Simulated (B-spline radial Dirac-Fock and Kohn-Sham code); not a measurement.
Subshell cross sections of Bh⁺, photon energy 36.5 eV

System: the Bh⁺ ion, configuration [Rn] 5f14 6d4 7s2 (predicted ground configuration).

Input of the calculation (task.json; shells as n, l, electrons):

```json
{"items": [{
  "Z": 107,
  "q": 1,
  "cfg": [[1, 0, 2], [2, 0, 2], [2, 1, 6], [3, 0, 2], [3, 1, 6], [3, 2, 10], [4, 0, 2], [4, 1, 6], [4, 2, 10], [4, 3, 14], [5, 0, 2], [5, 1, 6], [5, 2, 10], [5, 3, 14], [6, 0, 2], [6, 1, 6], [6, 2, 4], [7, 0, 2]],
  "A": 270,
  "rrms": 5.9733,
  "do": ["binding", "quiet", "photo"],
  "hv": [29.3, 36.5, 38.9, 54.7, 108.0, 116.0, 213.0, 433.0, 625.0, 875.0, 1050.0, 1380.0, 2090.0, 2350.0, 2720.0, 4080.0, 5880.0, 33400.0, 42100.0, 55900.0, 60900.0, 95900.0, 146000.0, 147000.0]
}]}
```

Command: `python xray_run.py task.json out`

Model: a relativistic central-field model (Hartree-Slater potential of the initial state, Latter tail, multipole expansion of the photon field, Dirac-Fock thresholds). Program: a radial B-spline solver. The asymmetry parameter β is from the dipole term alone. Kinetic energies are from the vacuum level. Open shells are spread statistically over j, without multiplet splitting.

```csv
subshell,electrons,binding (eV),kinetic (eV),σ (kb),β
6d3/2,1.6,17.51,18.99,4490,0.57
6d5/2,2.4,15.98,20.52,5550,0.82
7s,2,16.69,19.81,289,0.04
```

Branching ratios of the spin-orbit partners (statistical value in brackets): 6d 1.23 (1.50).

At such low photon energies correlation between channels can change these cross sections by tens of per cent.

Run: 9.0 s of CPU time on 1 thread of Intel(R) Xeon(R) 6975P-C (shared host), peak memory 0.55 GiB.
